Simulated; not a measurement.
All-electron atom: Ba2+ in [Kr] 4d8 5s2 5p6 5d2 (not the ground configuration). Method: scalar-relativistic Kohn-Sham, PBE, spin-polarised, spherical densities, finite nucleus; open shells are filled with parallel spins first (spin-orbit coupling, left out, can overturn this in heavy ions); Fermi nuclear charge, rms radius 4.8378 fm; computed with a radial shooting solver on a logarithmic mesh with Libxc functionals.

X-ray form factor f0, the Fourier transform of the density (f0(0) = 54):

sin(theta)/lambda (1/angstrom),f0 (electrons)
0.05,53.084
0.1,50.637
0.15,47.343
0.2,43.866
0.25,40.621
0.3,37.778
0.4,33.237
0.5,29.689
0.6,26.652
0.8,21.700
1,18.267
1.25,15.394
1.5,13.095
2,9.176

Timing: the run behind this took 0.22 s on one thread (processor not recorded).
